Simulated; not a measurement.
At, 85 electrons, occupied as [Xe] 4f14 5d10 6p5 7s2 (not the ground configuration).

Method: Dirac Kohn-Sham, LDA (Slater exchange, Perdew-Wang correlation), spin-unpolarised, spherical densities, finite nucleus; open shells fill j = l - 1/2 first; Fermi nuclear charge, rms radius 5.5391 fm; computed with a radial shooting solver on a logarithmic mesh with Libxc functionals.

Energy parts (Ry):
total: -45811.9188
kinetic: 53991.9301
electron-nucleus: -116448.2086
Hartree: 17450.2768
exchange-correlation: -805.9171

Orbitals (lengths in bohr, moments of r in powers of bohr):
orbital  occ.  eigenvalue (Ry)      <r^2>
1s1/2       2        -7027.136  0.0003258
2s1/2       2        -1273.626   0.004861
2p1/2       2        -1225.893   0.003397
2p3/2       4        -1035.018   0.004573
3s1/2       2        -311.2819    0.03146
3p1/2       2        -289.4435    0.02846
3p3/2       4        -246.4246    0.03473
3d3/2       4        -210.4706    0.02634
3d5/2       6        -201.4156    0.02803
4s1/2       2        -73.84563     0.1493
4p1/2       2        -64.23524     0.1504
4p3/2       4        -53.47255     0.1806
4d3/2       4        -37.79220     0.1849
4d5/2       6        -35.78439     0.1950
4f5/2       6        -15.32697     0.2044
4f7/2       8        -14.84919     0.2102
5s1/2       2        -14.44521     0.6964
5p1/2       2        -10.99244     0.7815
5p3/2       4         -8.77746     0.9507
5d3/2       4         -3.84327      1.371
5d5/2       6         -3.54941      1.462
6s1/2       0         -2.04868      3.921
6p1/2       2         -1.20681      5.318
6p3/2       3         -0.91951      6.752
7s1/2       2         -0.23283      28.93
6d3/2       0         -0.11375      24.51
6d5/2       0         -0.10107      26.92

The highest occupied level is 7s1/2 at -3.168 eV. The configuration is held as typed, so some empty levels lie below it. Summed over all electrons, <r^2> = 116.5 bohr^2, which gives a Langevin (diamagnetic) susceptibility term of -92.2 x 10^-6 cm^3/mol. The electron density at the nucleus is 3.488e+06 e/bohr^3. The density falls to 0.001 e/bohr^3 at r = 5.70 bohr.

Cost: the calculation behind this took 0.22 s (wall time) on one thread (processor not recorded).
